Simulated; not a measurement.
Question: The plutonium ion Pu4+, 90 electrons, occupied as [Rn] 5f4 (the NIST ground configuration). All-electron calculation, Dirac Kohn-Sham, BLYP, spin-unpolarised, spherical densities, finite nucleus; open shells are shared between the two j in proportion to 2j + 1; Fermi nuclear charge, rms radius 5.8948 fm. Program: a radial shooting solver on a logarithmic mesh with Libxc functionals. Some entries of the table are withheld. Estimate them.

| orbital | occ. | eigenvalue (hartree) | <1/r> (bohr^-1) | <r^2> (bohr^2) |
|---|---|---|---|---|
| 1s1/2 | 2 | -4480.560 | 127.3 | 0.0002466 |
| 2s1/2 | 2 | -845.0106 | (1) | 0.003618 |
| 2p1/2 | 2 | -816.4985 | 32.35 | 0.002477 |
| 2p3/2 | 4 | -659.8831 | 23.37 | 0.003639 |
| 3s1/2 | 2 | -215.9578 | 11.75 | (2) |
| 3p1/2 | 2 | -202.7475 | 11.66 | 0.02096 |
| 3p3/2 | 4 | -166.4598 | 9.287 | 0.02705 |
| 3d3/2 | 4 | -145.3114 | 9.191 | 0.02024 |
| 3d5/2 | 6 | -138.0350 | 8.722 | 0.02185 |
| 4s1/2 | 2 | -56.85671 | 5.039 | 0.1081 |
| 4p1/2 | 2 | -50.81993 | 4.933 | 0.1074 |
| 4p3/2 | 4 | -41.25451 | 4.116 | 0.1344 |
| 4d3/2 | 4 | -31.58661 | 3.939 | (3) |
| 4d5/2 | 6 | -29.83885 | 3.774 | (4) |
| 4f5/2 | 6 | -17.11960 | (5) | (6) |
| 4f7/2 | 8 | -16.65551 | (7) | (8) |
| 5s1/2 | 2 | -13.93263 | 2.254 | 0.4574 |
| 5p1/2 | 2 | -11.53938 | 2.144 | 0.4938 |
| 5p3/2 | 4 | -9.20583 | 1.840 | 0.6176 |
| 5d3/2 | 4 | -5.67634 | 1.621 | 0.7698 |
| 5d5/2 | 6 | -5.32640 | 1.559 | 0.8216 |
| 6s1/2 | 2 | -3.26652 | 0.9689 | 2.128 |
| 6p1/2 | 2 | -2.53993 | 0.8706 | 2.586 |
| 6p3/2 | 4 | -2.12020 | 0.7500 | 3.319 |
| 5f5/2 | 1.71429 | -1.59070 | 1.076 | 1.769 |
| 5f7/2 | 2.28571 | -1.54516 | 1.053 | 1.847 |

Answer: 
(1) 2s1/2 <1/r> (bohr^-1): 32.34
(2) 3s1/2 <r^2> (bohr^2): 0.02341
(3) 4d3/2 <r^2> (bohr^2): 0.1330
(4) 4d5/2 <r^2> (bohr^2): 0.1415
(5) 4f5/2 <1/r> (bohr^-1): 3.516
(6) 4f5/2 <r^2> (bohr^2): 0.1334
(7) 4f7/2 <1/r> (bohr^-1): 3.454
(8) 4f7/2 <r^2> (bohr^2): 0.1376

The run behind this needed 0.26 s of wall time on one thread (processor not recorded).
